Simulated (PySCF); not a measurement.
Species: C7H6.
SMILES: `C#CC#C/C=C/C`

The calculation used PBE/cc-pVDZ geometry optimisation, gas phase in PySCF 2.14.0.

Masses are those of the commonest isotopes; rigid-rotor values at the optimised geometry. 

(1) Give the principal moments of inertia and the rotational constants in MHz.

(2) Classify the top.

(3) What does the inertial defect say?

(4) Give the other two planar moments, Paa and Pbb, and the rms extents of the mass along the axes.

(5) Give the coordinates in the principal-axis frame, origin at the centre of mass.

(6) Where do the levels up to J = 4 lie, in MHz?

(7) Which lines would a microwave search look for?

Answers

(1) Ia = 16.57, Ib = 618.99, Ic = 632.39 u·Å²; 505379 MHz·u·Å²/I gives A = 30494, B = 816.5, C = 799.2 MHz.

(2) A near-prolate asymmetric top: κ = (2 × 816.5 − 30494 − 799.2)/(30494 − 799.2) = -1.00.

(3) Not planar: Δ = Ic − Ia − Ib = -3.17 u·Å². For a rigid frame Δ = −2 Σ m c², so Σ m c² = 1.59 u·Å² lies off the ab plane, practically all of it from hydrogen. The atom farthest from that plane is 0.89 Å away.

(4) Paa = Σ m a² = (Ib + Ic − Ia)/2 = 617.40 and Pbb = Σ m b² = (Ia + Ic − Ib)/2 = 14.99 u·Å². With the mass M = 90.05 u, the rms extents √(P/M) along a, b and c are 2.62, 0.41, 0.13 Å.

(5) The sense of each axis is arbitrary; atoms in the order of the calculation.
```
atom  mass (u)   a (Å)   b (Å)   c (Å)
  C1    12.000   3.917  -0.250   0.001
  C2    12.000   2.698  -0.067   0.000
  C3    12.000   1.350   0.134  -0.001
  C4    12.000   0.122   0.308  -0.001
  C5    12.000  -1.271   0.545   0.000
  C6    12.000  -2.219  -0.431  -0.001
  C7    12.000  -3.692  -0.182   0.001
  H8     1.008   4.984  -0.410   0.003
  H9     1.008  -1.591   1.604   0.002
 H10     1.008  -1.884  -1.482  -0.004
 H11     1.008  -4.173  -0.646   0.890
 H12     1.008  -4.177  -0.647  -0.884
 H13     1.008  -3.932   0.899   0.002
```

(6) Above 0(0,0):
J = 1: 1(0,1) 1616, 1(1,1) 31294, 1(1,0) 31311
J = 2: 2(0,2) 4847, 2(1,2) 34508, 2(1,1) 34559, 2(2,1) 123594, 2(2,0) 123594
J = 3: 3(0,3) 9694, 3(1,3) 39328, 3(1,2) 39432, 3(2,2) 128440, 3(2,1) 128440, 3(3,1) 276874, 3(3,0) 276874
J = 4: 4(0,4) 16156, 4(1,4) 45756, 4(1,3) 45929, 4(2,3) 134903, 4(2,2) 134903, 4(3,2) 283336, 4(3,1) 283336, 4(4,1) 491143, 4(4,0) 491143
Those of J = 1 are B + C, A + C and A + B.

(7) The dipole components are |μa| = 1.68 D, |μb| = 0.22 D, |μc| = 0.00 D; the mirror of this Cs structure is the ab plane, so μc vanishes by symmetry and there are no c-type lines. Intensities carry the squares of the components, which stand as 1.00 : 0.02 (a : b). Some of the stronger lines:

```csv
type,branch,"J(Ka,Kc)",MHz,lower level (cm⁻¹)
a,R,"1(0,1) ← 0(0,0)",1616,0.000
a,R,"2(1,2) ← 1(1,1)",3214,1.044
a,R,"2(0,2) ← 1(0,1)",3231,0.054
a,R,"3(0,3) ← 2(0,2)",4847,0.162
a,R,"3(2,2) ← 2(2,1)",4847,4.123
a,R,"3(1,2) ← 2(1,1)",4873,1.153
a,R,"4(2,3) ← 3(2,2)",6462,4.284
a,R,"4(3,2) ← 3(3,1)",6462,9.236
a,R,"4(3,1) ← 3(3,0)",6462,9.236
a,R,"4(2,2) ← 3(2,1)",6463,4.284
a,R,"4(1,3) ← 3(1,2)",6497,1.315
a,R,"5(1,5) ← 4(1,4)",8035,1.526
a,R,"5(0,5) ← 4(0,4)",8078,0.539
a,R,"5(2,4) ← 4(2,3)",8078,4.500
a,R,"5(4,2) ← 4(4,1)",8078,16.383
a,R,"5(4,1) ← 4(4,0)",8078,16.383
a,R,"5(3,3) ← 4(3,2)",8078,9.451
a,R,"5(3,2) ← 4(3,1)",8078,9.451
a,R,"5(2,3) ← 4(2,2)",8078,4.500
a,R,"5(1,4) ← 4(1,3)",8121,1.532
```

Not checked by PBE/cc-pVDZ frequencies. No vibrational averaging or centrifugal distortion is included, and the geometry carries the error of its method. A rigid rotor knows nothing of internal rotation, which can split or shift real lines.

Time and hardware: the PBE/cc-pVDZ geometry optimisation behind this (13 atoms in its input) took 39 s on one thread of Arm Neoverse V1, with a peak memory of 0.48 GiB. The host was shared with other jobs.
